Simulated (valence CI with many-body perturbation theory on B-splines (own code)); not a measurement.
Which ion has this spectrum?

A relativistic CI+MBPT calculation for an atom or ion with 13 electrons gives these levels (× 10³ cm⁻¹):

| J | Parity | E | g |
| --- | --- | --- | --- |
| 1/2 | odd | 0.00 | 0.64 |
| 1/2 | even | 1775.0 | 2.05 |
| 3/2 | odd | 6432.8 | 1.31 |
| 3/2 | even | 7893.1 | 1.60 |
| 5/2 | even | 8078.8 | 1.32 |
| 3/2 | even | 8261.8 | 0.97 |
| 1/2 | even | 8381.2 | 1.28 |
| 3/2 | even | 8778.4 | 0.83 |
| 3/2 | odd | 9945.9 | 0.75 |
| 5/2 | even | 10062 | 1.18 |
| 3/2 | odd | 10091 | 1.02 |
| 5/2 | odd | 10163 | 1.00 |
| 1/2 | odd | 10436 | 0.41 |
| 3/2 | odd | 10535 | 1.26 |

The energies are calculated, and their last digits are not significant.

**Question.** Which is it?
A. Rn73+
B. Fr74+
C. Ra75+
D. Th77+

**Answer.** B. Fr74+, ground level (3s^2 3p1/2) J=1/2.

The run behind this needed 96 s (wall time) on one thread of AMD EPYC 7B13 (Zen 3). The host was shared, so the time is rough.
